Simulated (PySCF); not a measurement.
Someone meant to run HF/6-31G run with PySCF on H8N3Si3 (SMILES [N]1[SiH2]N[SiH2]N[SiH2]1), doublet, at a GFN2-xTB geometry.

Input for PySCF:
```python
from pyscf import gto, scf

mol = gto.Mole()
mol.atom = '''
N     0.98951627    1.39054097   -0.08015020
Si    1.77745751   -0.10135527   -0.09070054
N     0.68442543   -1.45949553   -0.00842453
Si   -1.03566260   -1.45575509    0.09111866
N    -1.60114523    0.17168650    0.07412170
Sl   -0.67587704    1.64955767   -0.00209530
H     2.64858170   -0.18534582    1.08961243
H     2.52356931   -0.23496711   -1.34940959
H     1.10739602   -2.37177229   -0.01460315
H    -1.58304407   -2.16362642   -1.07685770
H    -1.44350927   -2.09114278    1.35429670
H    -2.60043831    0.27446081    0.11930991
H    -1.10399704    2.35397978   -1.21839550
H    -0.98098378    2.40502782    1.22069872
'''
mol.basis = '6-31g'
mol.spin = 1
mol.verbose = 4
mol.build()

mf = scf.UHF(mol)
mf.kernel()
```

The log (banner, timings and long lists left out):

```
Traceback (most recent call last):
  File "input.py", line 23, in <module>
  File "site-packages/pyscf/gto/mole.py", line 2558, in build
  File "site-packages/pyscf/gto/mole.py", line 394, in format_atom
  File "site-packages/pyscf/gto/mole.py", line 394, in <listcomp>
  File "site-packages/pyscf/gto/mole.py", line 373, in str2atm
  File "site-packages/pyscf/data/elements.py", line 1218, in _atom_symbol
RuntimeError: Unsupported atom symbol SL
```

**Question.** Find the mistake and give the fix.

**Answer.** The element symbol of atom 6 was typed as Sl. The program stops before any SCF cycle: `RuntimeError: Unsupported atom symbol SL`. Mend: type Si.
```diff
-Sl   -0.67587704    1.64955767   -0.00209530
+    Si   -0.67587704    1.64955767   -0.00209530
```
The mended run converges to -1034.60515 Eh.
